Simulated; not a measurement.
Results of a calculation; reference values are marked as such.
Po XL, configuration [Kr] 4d9 (the NIST ground configuration).

Level of theory: scalar-relativistic Kohn-Sham, PBE, spin-polarised, spherical densities, point nucleus; open shells are filled with parallel spins first (spin-orbit coupling, left out, can overturn this in heavy ions) (a radial shooting solver on a logarithmic mesh with Libxc functionals).

Energy parts (hartree):
part                       energy
total                 -21291.5973
kinetic                24375.4511
electron-nucleus      -50439.2283
Hartree                 5107.0263
exchange-correlation    -334.8464

Orbitals (lengths in bohr, moments of r in powers of bohr; r(max) is where P^2 peaks; r(90%) holds 90 % of the orbital's charge):
orbital  occ.  eigenvalue (hartree)      <r^2>  r(90%)    r(max)
1s up       1             -3489.276  0.0003351  0.0285  0.009470
1s down     1             -3489.276  0.0003351  0.0285  0.009470
2s up       1             -679.9112   0.005071   0.102   0.05523
2s down     1             -679.8667   0.005071   0.102   0.05523
2p up       3             -588.7463   0.004361  0.0975   0.04623
2p down     3             -588.7091   0.004360  0.0975   0.04623
3s up       1             -210.7592    0.03215   0.246    0.1555
3s down     1             -210.7380    0.03215   0.246    0.1555
3p up       3             -184.7386    0.03338   0.253    0.1560
3p down     3             -184.7150    0.03337   0.253    0.1560
3d up       5             -159.3917    0.02754   0.237    0.1271
3d down     5             -159.3551    0.02754   0.237    0.1272
4s up       1             -89.53717     0.1349   0.491    0.3369
4s down     1             -89.44024     0.1350   0.491    0.3369
4p up       3             -80.24370     0.1481   0.517    0.3517
4p down     3             -80.14885     0.1482   0.517    0.3517
4d up       5             -70.33335     0.1508   0.530    0.3481
4d down     4             -70.23816     0.1509   0.530    0.3481

The highest occupied level is 4d down at -1911.3 eV. The density falls to 0.001 e/bohr^3 at r = 1.01 bohr. For comparison, the ionisation energy in NIST's Atomic Spectra Database is 1923 eV (theoretical). In exact Kohn-Sham theory the highest level is minus the ionisation energy; the functional's error, spin-orbit coupling or QED terms that a run lacks, the filling of open shells and the uncertainty of a tabulated value can all part the two.

Time and hardware: the run behind this took 0.2 s of wall time on one thread (processor not recorded).
